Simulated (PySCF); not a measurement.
MF anions for M along the halogens

PBE0 with double-zeta basis sets in PySCF, for the lowest determinant that a PBE0 search found; no spin–orbit coupling. De refers to high-spin ground-configuration atoms (the charge goes to the atom of lower measured ionisation energy or higher electron affinity, which is not always the lowest computed limit). A positive dipole points towards F; it is taken about the centre of mass and depends on that origin.

| M | basis | charged atom | state (unpaired electrons) | Re (Å) | ωe (cm⁻¹) | De (eV) | μ (D) |
| --- | --- | --- | --- | --- | --- | --- | --- |
| F | aug-cc-pVDZ | F− | doublet (σ ↑) | 1.981 | 386 | 1.67 | n/a |
| Cl | aug-cc-pV(D+d)Z/aug-cc-pVDZ | Cl− | doublet (σ ↑) | 2.231 | 310 | 1.56 | -1.09 |
| Br | aug-pcseg-1 | F− | doublet (σ ↑) | 2.307 | 283 | 1.93 | -2.84 |
| I | aug-cc-pVDZ-PP/aug-cc-pVDZ | F− | doublet (σ ↑) | 2.374 | 276 | 1.90 | -3.53 |
| At | aug-cc-pVDZ-PP/aug-cc-pVDZ | F− | doublet (σ ↑) | 2.424 | 276 | 1.87 | -4.19 |

The shortest bond is that of F₂⁻ (1.981 Å), the longest that of AtF⁻ (2.424 Å).

The rows differ in basis set, which adds steps of its own.

Down a group the atoms grow and get heavier, so bonds lengthen and wavenumbers fall; this series shows no clear exception.

Spin–orbit coupling is left out, which matters for elements this heavy, above all for dissociation energies. For an ion De counts to the pair picked by the measured ionisation energies or electron affinities, which need not be the lowest pair at this level. States were picked by a PBE0 search and need not be the measured ground states.
